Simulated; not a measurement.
# Molecular dynamics of CH$_{5}$AlFNO

input.yaml

```yaml
crystal:
  periodic: [false, false, false]
  atoms:
    - { symbol: Al, position_ang: [-0.4629, -0.8584, 0.7729] }
    - { symbol: F, position_ang: [0.7835, -2.2082, -0.2703] }
    - { symbol: "N", position_ang: [0.5974, 0.1968, -0.1244] }
    - { symbol: C, position_ang: [0.5747, 1.4694, -0.7979] }
    - { symbol: H, position_ang: [0.9114, -1.0364, -0.5415] }
    - { symbol: O, position_ang: [-1.705, -1.3318, 1.7245] }
    - { symbol: H, position_ang: [0.0996, 2.2438, -0.1913] }
    - { symbol: H, position_ang: [1.61, 1.777, -0.9752] }
    - { symbol: H, position_ang: [0.0572, 1.433, -1.7634] }
    - { symbol: H, position_ang: [-2.4661, -1.6853, 2.1667] }
magnetization:
  spin_polarized: true
basis:
  gaussian: { orbitals: "6-31G" }
hamiltonian:
  xc: revpbe
md:
  timestep: 0.5
  n_steps: 150
  ensemble: nve
  temperature: 600.0
  initial_velocities: maxwell_boltzmann
  seed: 73938
```

Launched with:

```bash
$ dft run input.yaml --threads 1 --pin off --max-ram 2048MiB --backend cpu --events-out ev --progress --plain --runs-dir out
```

It starts from a rough guess of a transition structure, not a stationary point.

Output, in part (one step line in 2, the closing report, with atoms numbered from 0):

```
md step     0: t =     0.00 fs  T =   600.0 K  F+E_penalty+E_count = -13963.45555552 eV  E_kin = 0.620448 eV  conserved = -13962.83510753 eV  (29 SCF iters)
md step     2: t =     1.00 fs  T =   494.5 K  F+E_penalty+E_count = -13963.34264479 eV  E_kin = 0.511311 eV  conserved = -13962.83133403 eV  (30 SCF iters)
md step     4: t =     2.00 fs  T =   486.4 K  F+E_penalty+E_count = -13963.33002656 eV  E_kin = 0.502926 eV  conserved = -13962.82710010 eV  (31 SCF iters)
md step     6: t =     3.00 fs  T =   771.5 K  F+E_penalty+E_count = -13963.62985593 eV  E_kin = 0.797772 eV  conserved = -13962.83208440 eV  (31 SCF iters)
md step     8: t =     4.00 fs  T =  1117.8 K  F+E_penalty+E_count = -13963.99184997 eV  E_kin = 1.155904 eV  conserved = -13962.83594640 eV  (31 SCF iters)
md step    10: t =     5.00 fs  T =  1293.3 K  F+E_penalty+E_count = -13964.17403445 eV  E_kin = 1.337357 eV  conserved = -13962.83667794 eV  (30 SCF iters)
md step    12: t =     6.00 fs  T =  1272.8 K  F+E_penalty+E_count = -13964.14977454 eV  E_kin = 1.316215 eV  conserved = -13962.83355919 eV  (30 SCF iters)
md step    14: t =     7.00 fs  T =  1261.9 K  F+E_penalty+E_count = -13964.13362630 eV  E_kin = 1.304934 eV  conserved = -13962.82869273 eV  (29 SCF iters)
md step    16: t =     8.00 fs  T =  1439.0 K  F+E_penalty+E_count = -13964.32433641 eV  E_kin = 1.488077 eV  conserved = -13962.83625942 eV  (31 SCF iters)
md step    18: t =     9.00 fs  T =  1489.8 K  F+E_penalty+E_count = -13964.37808739 eV  E_kin = 1.540541 eV  conserved = -13962.83754649 eV  (31 SCF iters)
md step    20: t =    10.00 fs  T =  1336.7 K  F+E_penalty+E_count = -13964.21369972 eV  E_kin = 1.382290 eV  conserved = -13962.83141017 eV  (31 SCF iters)
md step    22: t =    11.00 fs  T =  1250.6 K  F+E_penalty+E_count = -13964.12530987 eV  E_kin = 1.293195 eV  conserved = -13962.83211473 eV  (31 SCF iters)
md step    24: t =    12.00 fs  T =  1237.8 K  F+E_penalty+E_count = -13964.11334464 eV  E_kin = 1.279987 eV  conserved = -13962.83335767 eV  (31 SCF iters)
md step    26: t =    13.00 fs  T =  1259.9 K  F+E_penalty+E_count = -13964.13285848 eV  E_kin = 1.302863 eV  conserved = -13962.82999504 eV  (31 SCF iters)
md step    28: t =    14.00 fs  T =  1462.3 K  F+E_penalty+E_count = -13964.34339913 eV  E_kin = 1.512084 eV  conserved = -13962.83131487 eV  (31 SCF iters)
md step    30: t =    15.00 fs  T =  1766.0 K  F+E_penalty+E_count = -13964.66429858 eV  E_kin = 1.826212 eV  conserved = -13962.83808690 eV  (30 SCF iters)
md step    32: t =    16.00 fs  T =  1882.6 K  F+E_penalty+E_count = -13964.78180739 eV  E_kin = 1.946765 eV  conserved = -13962.83504263 eV  (31 SCF iters)
md step    34: t =    17.00 fs  T =  1967.8 K  F+E_penalty+E_count = -13964.86581757 eV  E_kin = 2.034865 eV  conserved = -13962.83095291 eV  (31 SCF iters)
md step    36: t =    18.00 fs  T =  2154.5 K  F+E_penalty+E_count = -13965.06754174 eV  E_kin = 2.227926 eV  conserved = -13962.83961560 eV  (30 SCF iters)
md step    38: t =    19.00 fs  T =  2102.5 K  F+E_penalty+E_count = -13965.01001524 eV  E_kin = 2.174188 eV  conserved = -13962.83582700 eV  (29 SCF iters)
md step    40: t =    20.00 fs  T =  1906.1 K  F+E_penalty+E_count = -13964.80397581 eV  E_kin = 1.971098 eV  conserved = -13962.83287756 eV  (31 SCF iters)
md step    42: t =    21.00 fs  T =  1722.7 K  F+E_penalty+E_count = -13964.61414068 eV  E_kin = 1.781410 eV  conserved = -13962.83273085 eV  (31 SCF iters)
md step    44: t =    22.00 fs  T =  1571.8 K  F+E_penalty+E_count = -13964.45782612 eV  E_kin = 1.625378 eV  conserved = -13962.83244841 eV  (31 SCF iters)
md step    46: t =    23.00 fs  T =  1468.6 K  F+E_penalty+E_count = -13964.35114936 eV  E_kin = 1.518605 eV  conserved = -13962.83254397 eV  (31 SCF iters)
md step    48: t =    24.00 fs  T =  1424.6 K  F+E_penalty+E_count = -13964.30588448 eV  E_kin = 1.473111 eV  conserved = -13962.83277385 eV  (30 SCF iters)
md step    50: t =    25.00 fs  T =  1423.7 K  F+E_penalty+E_count = -13964.30893816 eV  E_kin = 1.472169 eV  conserved = -13962.83676937 eV  (31 SCF iters)
md step    52: t =    26.00 fs  T =  1320.4 K  F+E_penalty+E_count = -13964.20107453 eV  E_kin = 1.365395 eV  conserved = -13962.83567959 eV  (30 SCF iters)
md step    54: t =    27.00 fs  T =  1288.4 K  F+E_penalty+E_count = -13964.15969255 eV  E_kin = 1.332335 eV  conserved = -13962.82735791 eV  (31 SCF iters)
md step    56: t =    28.00 fs  T =  1618.8 K  F+E_penalty+E_count = -13964.51288871 eV  E_kin = 1.674007 eV  conserved = -13962.83888169 eV  (30 SCF iters)
md step    58: t =    29.00 fs  T =  1826.0 K  F+E_penalty+E_count = -13964.72662542 eV  E_kin = 1.888188 eV  conserved = -13962.83843751 eV  (31 SCF iters)
md step    60: t =    30.00 fs  T =  1788.8 K  F+E_penalty+E_count = -13964.68383719 eV  E_kin = 1.849738 eV  conserved = -13962.83409959 eV  (31 SCF iters)
md step    62: t =    31.00 fs  T =  1704.6 K  F+E_penalty+E_count = -13964.59385477 eV  E_kin = 1.762657 eV  conserved = -13962.83119799 eV  (31 SCF iters)
md step    64: t =    32.00 fs  T =  1731.1 K  F+E_penalty+E_count = -13964.62035333 eV  E_kin = 1.790068 eV  conserved = -13962.83028524 eV  (31 SCF iters)
md step    66: t =    33.00 fs  T =  1917.3 K  F+E_penalty+E_count = -13964.81449276 eV  E_kin = 1.982685 eV  conserved = -13962.83180749 eV  (31 SCF iters)
md step    68: t =    34.00 fs  T =  2176.9 K  F+E_penalty+E_count = -13965.08639289 eV  E_kin = 2.251128 eV  conserved = -13962.83526449 eV  (29 SCF iters)
md step    70: t =    35.00 fs  T =  2323.7 K  F+E_penalty+E_count = -13965.24224086 eV  E_kin = 2.402840 eV  conserved = -13962.83940066 eV  (30 SCF iters)
md step    72: t =    36.00 fs  T =  2165.2 K  F+E_penalty+E_count = -13965.07971106 eV  E_kin = 2.239018 eV  conserved = -13962.84069276 eV  (29 SCF iters)
md step    74: t =    37.00 fs  T =  1802.2 K  F+E_penalty+E_count = -13964.69054937 eV  E_kin = 1.863594 eV  conserved = -13962.82695585 eV  (30 SCF iters)
md step    76: t =    38.00 fs  T =  1886.3 K  F+E_penalty+E_count = -13964.78273951 eV  E_kin = 1.950564 eV  conserved = -13962.83217593 eV  (30 SCF iters)
md step    78: t =    39.00 fs  T =  2187.9 K  F+E_penalty+E_count = -13965.10544813 eV  E_kin = 2.262454 eV  conserved = -13962.84299441 eV  (30 SCF iters)
md step    80: t =    40.00 fs  T =  2090.4 K  F+E_penalty+E_count = -13964.99878396 eV  E_kin = 2.161638 eV  conserved = -13962.83714553 eV  (29 SCF iters)
md step    82: t =    41.00 fs  T =  1769.7 K  F+E_penalty+E_count = -13964.66069144 eV  E_kin = 1.829970 eV  conserved = -13962.83072184 eV  (30 SCF iters)
md step    84: t =    42.00 fs  T =  1572.4 K  F+E_penalty+E_count = -13964.45417412 eV  E_kin = 1.626013 eV  conserved = -13962.82816074 eV  (31 SCF iters)
md step    86: t =    43.00 fs  T =  1656.6 K  F+E_penalty+E_count = -13964.54218020 eV  E_kin = 1.713046 eV  conserved = -13962.82913433 eV  (31 SCF iters)
md step    88: t =    44.00 fs  T =  1962.9 K  F+E_penalty+E_count = -13964.86345876 eV  E_kin = 2.029816 eV  conserved = -13962.83364267 eV  (31 SCF iters)
md step    90: t =    45.00 fs  T =  2224.1 K  F+E_penalty+E_count = -13965.14079294 eV  E_kin = 2.299918 eV  conserved = -13962.84087501 eV  (31 SCF iters)
md step    92: t =    46.00 fs  T =  2079.7 K  F+E_penalty+E_count = -13964.99241574 eV  E_kin = 2.150616 eV  conserved = -13962.84179998 eV  (29 SCF iters)
md step    94: t =    47.00 fs  T =  1601.0 K  F+E_penalty+E_count = -13964.48248120 eV  E_kin = 1.655570 eV  conserved = -13962.82691080 eV  (29 SCF iters)
md step    96: t =    48.00 fs  T =  1503.2 K  F+E_penalty+E_count = -13964.38287758 eV  E_kin = 1.554403 eV  conserved = -13962.82847485 eV  (30 SCF iters)
md step    98: t =    49.00 fs  T =  1726.3 K  F+E_penalty+E_count = -13964.62641235 eV  E_kin = 1.785136 eV  conserved = -13962.84127665 eV  (31 SCF iters)
md step   100: t =    50.00 fs  T =  1637.4 K  F+E_penalty+E_count = -13964.53042809 eV  E_kin = 1.693233 eV  conserved = -13962.83719528 eV  (30 SCF iters)
md step   102: t =    51.00 fs  T =  1328.2 K  F+E_penalty+E_count = -13964.20383603 eV  E_kin = 1.373417 eV  conserved = -13962.83041859 eV  (31 SCF iters)
md step   104: t =    52.00 fs  T =  1152.4 K  F+E_penalty+E_count = -13964.01964193 eV  E_kin = 1.191720 eV  conserved = -13962.82792229 eV  (30 SCF iters)
md step   106: t =    53.00 fs  T =  1263.1 K  F+E_penalty+E_count = -13964.13546980 eV  E_kin = 1.306131 eV  conserved = -13962.82933894 eV  (31 SCF iters)
md step   108: t =    54.00 fs  T =  1580.6 K  F+E_penalty+E_count = -13964.46756068 eV  E_kin = 1.634519 eV  conserved = -13962.83304216 eV  (30 SCF iters)
md step   110: t =    55.00 fs  T =  1900.2 K  F+E_penalty+E_count = -13964.80058779 eV  E_kin = 1.964928 eV  conserved = -13962.83565940 eV  (29 SCF iters)
md step   112: t =    56.00 fs  T =  2072.5 K  F+E_penalty+E_count = -13964.98002767 eV  E_kin = 2.143138 eV  conserved = -13962.83688970 eV  (30 SCF iters)
md step   114: t =    57.00 fs  T =  2033.3 K  F+E_penalty+E_count = -13964.93917026 eV  E_kin = 2.102580 eV  conserved = -13962.83659076 eV  (30 SCF iters)
md step   116: t =    58.00 fs  T =  1856.7 K  F+E_penalty+E_count = -13964.75066210 eV  E_kin = 1.920022 eV  conserved = -13962.83063973 eV  (30 SCF iters)
md step   118: t =    59.00 fs  T =  1810.6 K  F+E_penalty+E_count = -13964.70444918 eV  E_kin = 1.872264 eV  conserved = -13962.83218563 eV  (28 SCF iters)
md step   120: t =    60.00 fs  T =  1852.4 K  F+E_penalty+E_count = -13964.75048185 eV  E_kin = 1.915478 eV  conserved = -13962.83500356 eV  (31 SCF iters)
md step   122: t =    61.00 fs  T =  1832.5 K  F+E_penalty+E_count = -13964.72811697 eV  E_kin = 1.894950 eV  conserved = -13962.83316687 eV  (29 SCF iters)
md step   124: t =    62.00 fs  T =  1808.7 K  F+E_penalty+E_count = -13964.70187968 eV  E_kin = 1.870361 eV  conserved = -13962.83151916 eV  (31 SCF iters)
md step   126: t =    63.00 fs  T =  1861.7 K  F+E_penalty+E_count = -13964.75658926 eV  E_kin = 1.925187 eV  conserved = -13962.83140183 eV  (30 SCF iters)
md step   128: t =    64.00 fs  T =  2013.8 K  F+E_penalty+E_count = -13964.91277552 eV  E_kin = 2.082437 eV  conserved = -13962.83033837 eV  (30 SCF iters)
md step   130: t =    65.00 fs  T =  2297.8 K  F+E_penalty+E_count = -13965.20876271 eV  E_kin = 2.376094 eV  conserved = -13962.83266831 eV  (29 SCF iters)
md step   132: t =    66.00 fs  T =  2574.1 K  F+E_penalty+E_count = -13965.49972503 eV  E_kin = 2.661781 eV  conserved = -13962.83794420 eV  (29 SCF iters)
md step   134: t =    67.00 fs  T =  2605.8 K  F+E_penalty+E_count = -13965.53074313 eV  E_kin = 2.694623 eV  conserved = -13962.83612005 eV  (29 SCF iters)
md step   136: t =    68.00 fs  T =  2465.3 K  F+E_penalty+E_count = -13965.38338259 eV  E_kin = 2.549272 eV  conserved = -13962.83411067 eV  (28 SCF iters)
md step   138: t =    69.00 fs  T =  2281.7 K  F+E_penalty+E_count = -13965.19309861 eV  E_kin = 2.359444 eV  conserved = -13962.83365503 eV  (30 SCF iters)
md step   140: t =    70.00 fs  T =  2110.7 K  F+E_penalty+E_count = -13965.01524709 eV  E_kin = 2.182615 eV  conserved = -13962.83263171 eV  (30 SCF iters)
md step   142: t =    71.00 fs  T =  1974.1 K  F+E_penalty+E_count = -13964.87637028 eV  E_kin = 2.041405 eV  conserved = -13962.83496558 eV  (31 SCF iters)
md step   144: t =    72.00 fs  T =  1757.6 K  F+E_penalty+E_count = -13964.65214731 eV  E_kin = 1.817456 eV  conserved = -13962.83469130 eV  (31 SCF iters)
md step   146: t =    73.00 fs  T =  1470.0 K  F+E_penalty+E_count = -13964.35085965 eV  E_kin = 1.520064 eV  conserved = -13962.83079557 eV  (31 SCF iters)
md step   148: t =    74.00 fs  T =  1311.7 K  F+E_penalty+E_count = -13964.18491883 eV  E_kin = 1.356389 eV  conserved = -13962.82853021 eV  (31 SCF iters)
md step   150: t =    75.00 fs  T =  1389.7 K  F+E_penalty+E_count = -13964.26936221 eV  E_kin = 1.437052 eV  conserved = -13962.83231032 eV  (29 SCF iters)
Total energy: -13964.26941805 eV, -513.1774357917 hartree
Atom 0 at    -0.092396    -1.234009     0.339864 Å, force    -2.247794     8.494065     0.029152 eV/Å
Atom 1 at     0.274767    -2.767164     0.369026 Å, force     1.890538    -5.164830    -0.242395 eV/Å
Atom 2 at     0.703974     0.502206    -0.101786 Å, force    -0.669059    -2.006905     0.204598 eV/Å
Atom 3 at     0.131942     1.951988    -0.526405 Å, force     4.968050    -1.236353    -0.591343 eV/Å
Atom 4 at     1.712638     0.184480    -0.214841 Å, force    -0.782347     2.068839    -0.503768 eV/Å
Atom 5 at    -1.518139    -0.850254     1.396353 Å, force     0.416393     0.522669    -1.756495 eV/Å
Atom 6 at    -0.503031     2.498103     0.161438 Å, force    -0.232344    -0.451815     0.855549 eV/Å
Atom 7 at     1.183828     2.560591    -0.665601 Å, force    -2.493455    -0.970721     0.284097 eV/Å
Atom 8 at    -0.323664     1.878637    -1.511593 Å, force    -0.290474    -0.050864    -0.350830 eV/Å
Atom 9 at    -1.357739    -1.437839     2.126429 Å, force    -0.559508    -1.204084     2.071436 eV/Å
Dipole moment:     0.437584     0.198695    -0.214937 e Å
```

All steps were run. The conserved energy stayed within 1.2 meV per atom of its start (net change 0.28 meV per atom), so the integration is sound. The system heated up, since it started high on the potential surface and ran downhill. A run of 0.075 ps of so small a system gives no equilibrium averages. The orbitals stay closed-shell, which can raise the energy where a bond breaks towards radicals; this wasn't checked here. Limits of this set-up: no polarisation functions.

The step under study would form F2–H5 and break Al1–F2, N3–H5. These pairs go: F2–H5 1.21 → 3.33 Å, Al1–F2 2.11 → 1.58 Å, N3–H5 1.34 → 1.06 Å. In the last frame they stand as before the step (other bonds may differ from the relaxed reactants and products). It ends as one piece, CH5AlFNO. Pairs count as bonded within 1.25 times the sum of covalent radii (0.12 Å more for H–H).

Last frame:

```xyz
10
Properties=species:S:1:pos:R:3
Al -0.092 -1.234 0.340
F 0.275 -2.767 0.369
N 0.704 0.502 -0.102
C 0.132 1.952 -0.526
H 1.713 0.184 -0.215
O -1.518 -0.850 1.396
H -0.503 2.498 0.161
H 1.184 2.561 -0.666
H -0.324 1.879 -1.512
H -1.358 -1.438 2.126
```

Run time: 10 min on 1 thread of Arm Neoverse V1, on a shared host, peak memory 0.13 GiB.
